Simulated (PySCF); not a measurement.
Cf⁶⁷⁺: ionisation energy

Cf⁶⁷⁺ [Ar] 3d10 4s2 4p1 [4p1/2^1, M_J = 1/2] → Cf⁶⁸⁺ [Ar] 3d10 4s2, as a difference of total energies. Calculation: PySCF 2.14, in an uncontracted even-tempered set (15 s from 13 bohr⁻², ratio 2.8; 14 p from 17 bohr⁻², ratio 2.8; 8 d from 30 bohr⁻², ratio 2.8; 4 f from 68 bohr⁻², ratio 3); the two-component X2C-1e Hamiltonian. Correlated levels: [Ne] frozen; the 76 highest virtual spinors dropped. "Screened" scales the spin-orbit matrix elements by Boettger's factors to mimic the two-electron term; Breit and QED terms are absent.

```
                    method  ionisation energy (eV)
           GHF (spin-free)                  4852.0
          GMP2 (spin-free)                  4852.9
 GHF (screened spin-orbit)                  5178.5
GMP2 (screened spin-orbit)                  5179.1
```

Breit and QED terms and the two-electron picture change are absent.

The spin-free rows lack the spin-orbit shift.

For comparison: 5190 ± 40 eV (theoretical estimate listed by NIST; NIST Atomic Spectra Database, ionization energies).
